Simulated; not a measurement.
Hs14+, configuration [Rn] 5f7.75 7p0.25 (fractional occupations, a model configuration).

Method: scalar-relativistic Kohn-Sham, LDA (Slater exchange, Perdew-Zunger correlation), spin-polarised, spherical densities, finite nucleus; open shells are filled with parallel spins first (spin-orbit coupling, left out, can overturn this in heavy ions); Fermi nuclear charge, rms radius 5.97 fm (estimated from 0.836 A^(1/3) + 0.57 fm); computed with a radial shooting solver on a logarithmic mesh with Libxc functionals.

Energy parts (eV):
| part | energy |
|---|---|
| total | -1154865.16 |
| kinetic | 1483172.91 |
| electron-nucleus | -3010792.37 |
| Hartree | 389198.70 |
| exchange-correlation | -16444.40 |

Orbitals (lengths in bohr, moments of r in powers of bohr; r(90%) holds 90 % of the orbital's charge):
| orbital | occ. | eigenvalue (eV) | <r^4> | <r> | r(90%) |
|---|---|---|---|---|---|
| 1s up | 1 | -174289.6 | 7.859e-08 | 0.01052 | 0.0199 |
| 1s down | 1 | -174289.5 | 7.859e-08 | 0.01052 | 0.0199 |
| 2s up | 1 | -35085.38 | 9.815e-06 | 0.04411 | 0.0696 |
| 2s down | 1 | -35085.25 | 9.815e-06 | 0.04411 | 0.0696 |
| 2p up | 3 | -27115.73 | 0.00001108 | 0.04360 | 0.0717 |
| 2p down | 3 | -27115.59 | 0.00001108 | 0.04360 | 0.0717 |
| 3s up | 1 | -9519.365 | 0.0003473 | 0.1147 | 0.169 |
| 3s down | 1 | -9517.676 | 0.0003473 | 0.1147 | 0.169 |
| 3p up | 3 | -7380.561 | 0.0004875 | 0.1232 | 0.185 |
| 3p down | 3 | -7378.735 | 0.0004875 | 0.1232 | 0.185 |
| 3d up | 5 | -5975.585 | 0.0003890 | 0.1133 | 0.175 |
| 3d down | 5 | -5974.058 | 0.0003888 | 0.1133 | 0.175 |
| 4s up | 1 | -2864.938 | 0.006530 | 0.2449 | 0.350 |
| 4s down | 1 | -2863.694 | 0.006528 | 0.2449 | 0.350 |
| 4p up | 3 | -2170.639 | 0.01017 | 0.2719 | 0.392 |
| 4p down | 3 | -2169.477 | 0.01016 | 0.2719 | 0.392 |
| 4d up | 5 | -1635.643 | 0.01235 | 0.2806 | 0.413 |
| 4d down | 5 | -1634.352 | 0.01232 | 0.2805 | 0.413 |
| 4f up | 7 | -1124.487 | 0.01148 | 0.2673 | 0.407 |
| 4f down | 7 | -1122.732 | 0.01144 | 0.2672 | 0.407 |
| 5s up | 1 | -923.9149 | 0.09487 | 0.4843 | 0.680 |
| 5s down | 1 | -919.3148 | 0.09439 | 0.4835 | 0.679 |
| 5p up | 3 | -691.6503 | 0.1636 | 0.5527 | 0.780 |
| 5p down | 3 | -686.2554 | 0.1632 | 0.5521 | 0.780 |
| 5d up | 5 | -495.9973 | 0.2677 | 0.6181 | 0.886 |
| 5d down | 5 | -490.3701 | 0.2687 | 0.6181 | 0.887 |
| 6s up | 1 | -354.6239 | 1.281 | 0.9370 | 1.30 |
| 6s down | 1 | -350.7851 | 1.307 | 0.9417 | 1.31 |
| 5f up | 7 | -311.6376 | 0.5258 | 0.7140 | 1.06 |
| 5f down | 0.75 | -306.2335 | 0.5382 | 0.7167 | 1.06 |
| 6p up | 3 | -280.2723 | 2.355 | 1.091 | 1.52 |
| 6p down | 3 | -277.5318 | 2.407 | 1.097 | 1.53 |
| 6d up | 0 | -213.7205 | 4.498 | 1.278 | 1.79 |
| 6d down | 0 | -211.8196 | 4.589 | 1.285 | 1.80 |
| 7s up | 0 | -183.6637 | 12.09 | 1.656 | 2.27 |
| 7s down | 0 | -182.2024 | 12.22 | 1.660 | 2.28 |
| 7p up | 0.25 | -154.2059 | 20.65 | 1.892 | 2.59 |
| 7p down | 0 | -152.7913 | 20.95 | 1.898 | 2.60 |

The highest occupied level is 7p up at -154.21 eV. The configuration is held as typed, so some empty levels lie below it. Spin moment in Bohr magnetons: 6.5. Summed over all electrons, <r^2> = 25.32 bohr^2, which gives a Langevin (diamagnetic) susceptibility term of -20.1 x 10^-6 cm^3/mol.

The run behind this needed 0.34 s (wall time) on one thread (processor not recorded).
